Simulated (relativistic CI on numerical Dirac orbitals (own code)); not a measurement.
## Crystal-field levels of Fm²⁺, 5f12

Calculated by Dirac-Coulomb-Breit CI, orbitals from a KLI potential per configuration, model QED (radiative potential, 1s self-energy scaled to tabulated hydrogen-like ionisation energies), valence Slater integrals scaled by 0.7, one configuration in a parametric crystal field (own radial code).

Field parameters in Wybourne normalisation; cubic f-shell fields have B⁴₄ = √(5/14) B⁴₀ and B⁶₄ = −√(7/2) B⁶₀. The field is a parameter set, without covalency.

S and J are read from ⟨S²⟩ = S(S + 1) and ⟨J²⟩ = J(J + 1) of each level; they are not fictitious spins.

D4h, B20 = -1640, B40 = -1880, B44 = 110, B60 = -20, B64 = 660 cm⁻¹, the lowest 16 levels:

```
E (cm⁻¹)  Degeneracy  Irrep     S     J
     0.0           1     B2  0.98  6.00
     1.3           1     B1  0.98  6.00
     614           2      E  0.98  6.00
     831           1     A1  0.97  5.92
     875           2      E  0.97  5.95
     912           1     B2  0.98  5.99
     921           1     A2  0.98  5.99
     922           1     A1  0.98  5.99
    1054           2      E  0.98  5.99
    1077           1     B1  0.98  5.98
    3250           1     A1  0.74  4.06
    3417           1     A2  0.73  4.01
    3435           2      E  0.75  4.08
    3534           1     A1  0.75  4.06
    3569           1     B1  0.75  4.03
    3646           1     B2  0.75  4.02
```

D3d, B20 = 1960, B40 = 1830, B43 = 2620, B60 = 790, B63 = -870, B66 = 720 cm⁻¹, the lowest 10 levels:

| E (cm⁻¹) | Degeneracy | Irrep | S | J |
| --- | --- | --- | --- | --- |
| 0.0 | 2 | E | 0.97 | 5.95 |
| 39.7 | 1 | A2 | 0.98 | 5.99 |
| 89.1 | 2 | E | 0.97 | 5.94 |
| 91.4 | 1 | A1 | 0.97 | 5.96 |
| 350 | 1 | A1 | 0.96 | 5.88 |
| 604 | 2 | E | 0.97 | 5.95 |
| 1082 | 2 | E | 0.98 | 5.99 |
| 1444 | 1 | A2 | 0.96 | 5.89 |
| 1460 | 1 | A1 | 0.96 | 5.87 |
| 2824 | 1 | A1 | 0.75 | 4.31 |

Oh, B40 = 500, B60 = 510 cm⁻¹, the lowest 10 levels:

| E (cm⁻¹) | Degeneracy | Irrep | S | J |
| --- | --- | --- | --- | --- |
| 0.0 | 1 | A2 | 0.98 | 6.00 |
| 78.9 | 4 | A1+T2 | 0.98 | 6.00 |
| 119 | 3 | T1 | 0.98 | 6.00 |
| 312 | 2 | E | 0.98 | 6.00 |
| 369 | 3 | T2 | 0.98 | 6.00 |
| 2791 | 3 | T2 | 0.74 | 4.00 |
| 2823 | 1 | A1 | 0.74 | 4.01 |
| 2953 | 3 | T1 | 0.74 | 4.00 |
| 3054 | 2 | E | 0.75 | 4.00 |
| 11098 | 2 | E | 0.63 | 2.06 |

D4h, B20 = -1140, B40 = 2800, B44 = 540, B60 = 950, B64 = 60 cm⁻¹, the lowest 16 levels:

```csv
E (cm⁻¹),Degeneracy,Irrep,S,J
0.0,1,A1,0.97,5.94
8.5,1,A2,0.97,5.94
213,2,E,0.98,5.99
225,2,E,0.97,5.97
352,1,B2,0.98,6.00
353,1,B1,0.98,6.00
556,1,B2,0.98,6.00
702,1,B1,0.98,5.99
967,2,E,0.98,6.00
1093,1,A1,0.98,6.00
2867,2,E,0.73,4.06
3051,1,B2,0.74,4.00
3196,1,B1,0.75,4.02
3312,1,A1,0.75,4.00
3322,2,E,0.75,4.00
3576,1,A2,0.75,4.08
```

D4h, B20 = 590, B40 = -410, B44 = -660, B60 = 630, B64 = -400 cm⁻¹, the lowest 16 levels:

| E (cm⁻¹) | Degeneracy | Irrep | S | J |
| --- | --- | --- | --- | --- |
| 0.0 | 1 | B1 | 0.98 | 5.99 |
| 51.8 | 2 | E | 0.98 | 5.99 |
| 134 | 1 | A1 | 0.98 | 6.00 |
| 275 | 1 | B2 | 0.98 | 6.00 |
| 289 | 2 | E | 0.98 | 6.00 |
| 329 | 1 | A2 | 0.98 | 6.00 |
| 366 | 1 | A1 | 0.98 | 6.00 |
| 398 | 1 | B1 | 0.98 | 6.00 |
| 402 | 1 | B2 | 0.98 | 6.00 |
| 498 | 2 | E | 0.98 | 6.00 |
| 2802 | 1 | A1 | 0.74 | 4.01 |
| 2933 | 2 | E | 0.74 | 4.01 |
| 2959 | 1 | A2 | 0.74 | 4.00 |
| 3057 | 1 | B1 | 0.75 | 4.02 |
| 3068 | 2 | E | 0.74 | 4.00 |
| 3073 | 1 | A1 | 0.75 | 4.00 |

The next free-ion level lies 2716 cm⁻¹ above the lowest; the field splits the ground level into components whose J stays near 6 as long as their spread is small against that gap.

Levels of this model without a field, named by their leading LS term (the scale mimics covalency, so terms lie below those of the real free ion): ³H6 0, ³F4 2716, ¹D2 11014, ³H5 13071, ³F4 16057, ³F3 16832, ³P0 24568, ³P2 24872 cm⁻¹.
